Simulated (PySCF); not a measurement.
C2H9BClN (SMILES BCl.CNC), singlet, geometry from GFN2-xTB. Base run: PySCF with PBE/6-31G.

PySCF was given this input:
```python
from pyscf import gto, scf, dft, solvent

mol = gto.Mole()
mol.atom = '''
    B     0.911882    0.474764    0.625510
    H     0.752248    0.897975    1.722250
    H     2.040067    0.274433    0.318112
    Cl    0.087798    1.552986   -0.609117
    C     0.256078   -1.566883   -0.789023
    N     0.119738   -0.951969    0.532564
    C    -1.291461   -0.817589    0.898295
    H    -0.281642   -2.515260   -0.839374
    H    -0.147049   -0.874243   -1.526599
    H     1.308151   -1.731950   -1.008966
    H     0.580473   -1.546368    1.219088
    H    -1.809677   -1.775409    0.826677
    H    -1.748816   -0.098692    0.219844
    H    -1.371595   -0.434458    1.912824
'''
mol.basis = '6-31g'
mol.charge = 0
mol.spin = 0
mol.verbose = 3
mol.build()

mf = dft.RKS(mol)
mf.xc = 'pbe'
mf.kernel()
```

The base run was repeated with changes; each row names its change, and settings that it needs were set with it.

```json
[
 {"change": "base", "ΔE vs base (kJ/mol)": "0.00", "dipole (D)": "6.36", "HOMO-LUMO gap (eV)": "5.92"},
 {"change": "model = IEF-PCM; solvent = 2-propanol", "ΔE vs base (kJ/mol)": "-45.3", "dipole (D)": "7.76", "HOMO-LUMO gap (eV)": "7.27"},
 {"change": "model = IEF-PCM; solvent = dimethylsulfoxide; vdw_scale = 1.0", "ΔE vs base (kJ/mol)": "-70.5", "dipole (D)": "8.25", "HOMO-LUMO gap (eV)": "7.75"},
 {"change": "model = ddCOSMO; solvent = dimethylsulfoxide", "ΔE vs base (kJ/mol)": "-38.9", "dipole (D)": "7.67", "HOMO-LUMO gap (eV)": "7.15"},
 {"change": "model = IEF-PCM; solvent = chloroform", "ΔE vs base (kJ/mol)": "…", "dipole (D)": "…", "HOMO-LUMO gap (eV)": "…"},
 {"change": "model = IEF-PCM; solvent = dimethylsulfoxide", "ΔE vs base (kJ/mol)": "-47.7", "dipole (D)": "7.84", "HOMO-LUMO gap (eV)": "7.34"},
 {"change": "model = SS(V)PE; solvent = dimethylsulfoxide", "ΔE vs base (kJ/mol)": "…", "dipole (D)": "7.79", "HOMO-LUMO gap (eV)": "…"},
 {"change": "model = IEF-PCM; solvent = dimethylsulfoxide; lebedev_order = 11", "ΔE vs base (kJ/mol)": "-46.0", "dipole (D)": "7.79", "HOMO-LUMO gap (eV)": "7.28"},
 {"change": "model = IEF-PCM; solvent = acetonitrile", "ΔE vs base (kJ/mol)": "-47.1", "dipole (D)": "7.82", "HOMO-LUMO gap (eV)": "7.32"},
 {"change": "model = COSMO; solvent = dimethylsulfoxide", "ΔE vs base (kJ/mol)": "-47.5", "dipole (D)": "7.83", "HOMO-LUMO gap (eV)": "7.33"},
 {"change": "model = IEF-PCM; solvent = dimethylsulfoxide; vdw_scale = 1.4", "ΔE vs base (kJ/mol)": "-33.0", "dipole (D)": "7.47", "HOMO-LUMO gap (eV)": "6.96"},
 {"change": "model = IEF-PCM; solvent = dimethylsulfoxide; lebedev_order = 41", "ΔE vs base (kJ/mol)": "…", "dipole (D)": "7.84", "HOMO-LUMO gap (eV)": "7.34"}
]
```

Q: Fill in the missing entries.

A: 
- model = IEF-PCM; solvent = chloroform, ΔE vs base (kJ/mol): -34.3
- model = IEF-PCM; solvent = chloroform, dipole (D): 7.41
- model = IEF-PCM; solvent = chloroform, HOMO-LUMO gap (eV): 6.95
- model = SS(V)PE; solvent = dimethylsulfoxide, ΔE vs base (kJ/mol): -46.6
- model = SS(V)PE; solvent = dimethylsulfoxide, HOMO-LUMO gap (eV): 7.31
- model = IEF-PCM; solvent = dimethylsulfoxide; lebedev_order = 41, ΔE vs base (kJ/mol): -47.9

The base is the gas phase, so ΔE is the electrostatic part of solvation at a fixed geometry, without cavity and dispersion terms.
